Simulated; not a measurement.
## Molecular dynamics of H₉OPSi₂

input.yaml

```yaml
crystal:
  periodic: [false, false, false]
  atoms:
    - { symbol: Si, position_ang: [0.274583, -0.261595, 0.043158] }
    - { symbol: Si, position_ang: [-0.087105, 0.168669, 2.640047] }
    - { symbol: H, position_ang: [-1.586612, 0.166768, 2.719324] }
    - { symbol: H, position_ang: [0.456864, -0.728871, 3.723452] }
    - { symbol: H, position_ang: [0.498398, 1.540309, 2.776017] }
    - { symbol: H, position_ang: [1.576156, 0.306799, -0.408946] }
    - { symbol: O, position_ang: [-0.680809, 1.166905, 0.064913] }
    - { symbol: H, position_ang: [-1.640035, 0.992128, 0.015133] }
    - { symbol: H, position_ang: [-0.618977, -1.232008, -0.671313] }
    - { symbol: P, position_ang: [1.810406, -2.40602, 0.620614] }
    - { symbol: H, position_ang: [0.687785, -3.306135, 0.74178] }
    - { symbol: H, position_ang: [1.822279, -2.528893, -0.817021] }
    - { symbol: H, position_ang: [0.693267, -0.982859, 1.446244] }
basis:
  gaussian: { orbitals: def2-SVP }
hamiltonian:
  xc: pbe
  dispersion: d4
md:
  timestep: 0.5
  n_steps: 200
  ensemble: nve
  temperature: 300.0
  initial_velocities: maxwell_boltzmann
  seed: 2321
```

Launched with:

```bash
$ dft run input.yaml --threads 4 --pin off --max-ram 5120MiB --backend cpu --events-out ev --progress --plain --runs-dir out
```

It starts at the highest image of a converged band. Of that band: The profile has 2 maxima (images 3, 7) with wells between them (image 5): this band takes more than one step, which may be the mechanism or a detour left from its start path. Neighbouring images differ by up to 1.9 eV, so the band resolves the path poorly. A vibrational analysis at the climbing image gives one clearly imaginary mode, 850i cm⁻¹: a first-order saddle point.

Output, in part (step lines, the closing report, with atoms numbered from 0):

```
md step     0: t =     0.00 fs  T =   300.0 K  F+E_penalty+E_count = -27211.27202991 eV  E_kin = 0.426558 eV  conserved = -27210.84547192 eV  (27 SCF iters)
[... lines left out ...]
Total energy: -27212.15901197 eV, -1000.0283986260 hartree
Atom 0 at     0.788743    -0.383004    -1.035419 Å, force    -1.003071     0.127985     2.094839 eV/Å
Atom 1 at    -0.376189     0.576801     3.641326 Å, force     0.216636     0.485465     0.089564 eV/Å
Atom 2 at    -1.232125     1.493414     2.773406 Å, force     0.288828    -0.187281     0.181236 eV/Å
Atom 3 at    -0.264079     1.226181     5.037155 Å, force    -0.369647    -0.434113    -0.369238 eV/Å
Atom 4 at     1.071741     0.526642     3.219878 Å, force    -0.203856    -0.053215    -0.203220 eV/Å
Atom 5 at     1.476993     0.940852    -1.317180 Å, force     0.031258    -0.426617    -0.013535 eV/Å
Atom 6 at    -0.210975    -0.248621     0.502011 Å, force     0.932714     1.104232    -1.506114 eV/Å
Atom 7 at    -1.119782    -0.429729     0.261691 Å, force    -1.142073    -0.050093    -0.114279 eV/Å
Atom 8 at    -0.227272    -0.758278    -2.073066 Å, force     0.156909     0.075217    -0.294373 eV/Å
Atom 9 at     1.382929    -2.005267     0.408154 Å, force     1.088985    -1.003320     0.251699 eV/Å
Atom 10 at     0.317152    -2.720034    -0.215502 Å, force    -0.401339    -0.132866     0.163371 eV/Å
Atom 11 at     2.269616    -3.083871    -0.025433 Å, force     0.296939     0.304542    -0.496464 eV/Å
Atom 12 at    -0.995944    -0.803693     3.608217 Å, force     0.107718     0.190065     0.216514 eV/Å
Dipole moment:    -0.161757    -0.058477    -0.587615 e Å
```

The steps, from the saved trajectory:

```json
{"time (fs)": "0", "T (K)": "300", "potential energy less start (eV)": "0.000", "conserved less start (meV/atom)": "0.00"}
{"time (fs)": "3", "T (K)": "198", "potential energy less start (eV)": "0.146", "conserved less start (meV/atom)": "0.10"}
{"time (fs)": "6", "T (K)": "170", "potential energy less start (eV)": "0.186", "conserved less start (meV/atom)": "0.08"}
{"time (fs)": "9", "T (K)": "172", "potential energy less start (eV)": "0.182", "conserved less start (meV/atom)": "0.04"}
{"time (fs)": "12", "T (K)": "120", "potential energy less start (eV)": "0.257", "conserved less start (meV/atom)": "0.11"}
{"time (fs)": "15", "T (K)": "188", "potential energy less start (eV)": "0.160", "conserved less start (meV/atom)": "0.07"}
{"time (fs)": "18", "T (K)": "243", "potential energy less start (eV)": "0.082", "conserved less start (meV/atom)": "0.06"}
{"time (fs)": "21", "T (K)": "307", "potential energy less start (eV)": "-0.009", "conserved less start (meV/atom)": "0.06"}
{"time (fs)": "24", "T (K)": "316", "potential energy less start (eV)": "-0.022", "conserved less start (meV/atom)": "0.06"}
{"time (fs)": "27", "T (K)": "319", "potential energy less start (eV)": "-0.025", "conserved less start (meV/atom)": "0.09"}
{"time (fs)": "30", "T (K)": "461", "potential energy less start (eV)": "-0.228", "conserved less start (meV/atom)": "0.04"}
{"time (fs)": "33", "T (K)": "526", "potential energy less start (eV)": "-0.320", "conserved less start (meV/atom)": "0.09"}
{"time (fs)": "36", "T (K)": "622", "potential energy less start (eV)": "-0.457", "conserved less start (meV/atom)": "0.05"}
{"time (fs)": "39", "T (K)": "708", "potential energy less start (eV)": "-0.580", "conserved less start (meV/atom)": "0.07"}
{"time (fs)": "42", "T (K)": "788", "potential energy less start (eV)": "-0.692", "conserved less start (meV/atom)": "0.11"}
{"time (fs)": "45", "T (K)": "973", "potential energy less start (eV)": "-0.957", "conserved less start (meV/atom)": "0.04"}
{"time (fs)": "48", "T (K)": "1091", "potential energy less start (eV)": "-1.123", "conserved less start (meV/atom)": "0.07"}
{"time (fs)": "51", "T (K)": "1204", "potential energy less start (eV)": "-1.284", "conserved less start (meV/atom)": "0.08"}
{"time (fs)": "54", "T (K)": "1325", "potential energy less start (eV)": "-1.458", "conserved less start (meV/atom)": "0.04"}
{"time (fs)": "57", "T (K)": "1383", "potential energy less start (eV)": "-1.539", "conserved less start (meV/atom)": "0.08"}
{"time (fs)": "60", "T (K)": "1477", "potential energy less start (eV)": "-1.672", "conserved less start (meV/atom)": "0.07"}
{"time (fs)": "63", "T (K)": "1570", "potential energy less start (eV)": "-1.805", "conserved less start (meV/atom)": "0.05"}
{"time (fs)": "66", "T (K)": "1636", "potential energy less start (eV)": "-1.898", "conserved less start (meV/atom)": "0.07"}
{"time (fs)": "69", "T (K)": "1692", "potential energy less start (eV)": "-1.978", "conserved less start (meV/atom)": "0.06"}
{"time (fs)": "72", "T (K)": "1679", "potential energy less start (eV)": "-1.960", "conserved less start (meV/atom)": "0.05"}
{"time (fs)": "75", "T (K)": "1640", "potential energy less start (eV)": "-1.904", "conserved less start (meV/atom)": "0.06"}
{"time (fs)": "78", "T (K)": "1600", "potential energy less start (eV)": "-1.848", "conserved less start (meV/atom)": "0.07"}
{"time (fs)": "81", "T (K)": "1551", "potential energy less start (eV)": "-1.778", "conserved less start (meV/atom)": "0.07"}
{"time (fs)": "84", "T (K)": "1538", "potential energy less start (eV)": "-1.759", "conserved less start (meV/atom)": "0.04"}
{"time (fs)": "87", "T (K)": "1457", "potential energy less start (eV)": "-1.644", "conserved less start (meV/atom)": "0.07"}
{"time (fs)": "90", "T (K)": "1338", "potential energy less start (eV)": "-1.476", "conserved less start (meV/atom)": "0.07"}
{"time (fs)": "93", "T (K)": "1223", "potential energy less start (eV)": "-1.312", "conserved less start (meV/atom)": "0.04"}
{"time (fs)": "96", "T (K)": "1057", "potential energy less start (eV)": "-1.074", "conserved less start (meV/atom)": "0.10"}
{"time (fs)": "99", "T (K)": "959", "potential energy less start (eV)": "-0.936", "conserved less start (meV/atom)": "0.06"}
```

The run went to its last step. The conserved energy stayed within 0.12 meV per atom of its start (net change 0.076 meV per atom), so the integration is sound. The kinetic energy rose, since the run started high on the potential surface and went downhill. It ends in pieces (H4Si + H5OPSi), so much of that is their flight and rotation, not heat. A run of 0.1 ps of so small a system gives no equilibrium averages. The orbitals stay closed-shell, which can raise the energy where a bond breaks towards radicals; this wasn't checked here.

Between its relaxed ends the band would form Si1–P10, Si2–H13 and break Si1–Si2, P10–H13. These pairs go: Si1–P10 2.70 → 2.25 Å, Si2–H13 1.83 → 1.51 Å, Si1–Si2 2.66 → 4.91 Å, P10–H13 1.99 → 4.16 Å. In the last frame they stand as after the step (other bonds may differ from the relaxed reactants and products). Also parted: Si1–H13 1.63 → 4.99 Å. It ends as H4Si + H5OPSi. Pairs count as bonded within 1.25 times the sum of covalent radii (0.12 Å more for H–H).

Last frame:

```xyz
13
Properties=species:S:1:pos:R:3
Si 0.789 -0.383 -1.035
Si -0.376 0.577 3.641
H -1.232 1.493 2.773
H -0.264 1.226 5.037
H 1.072 0.527 3.220
H 1.477 0.941 -1.317
O -0.211 -0.249 0.502
H -1.120 -0.430 0.262
H -0.227 -0.758 -2.073
P 1.383 -2.005 0.408
H 0.317 -2.720 -0.215
H 2.270 -3.084 -0.025
H -0.996 -0.804 3.608
```

Run time: 3.5 min on 4 threads of Arm Neoverse V2, on a shared host, peak memory 0.15 GiB.
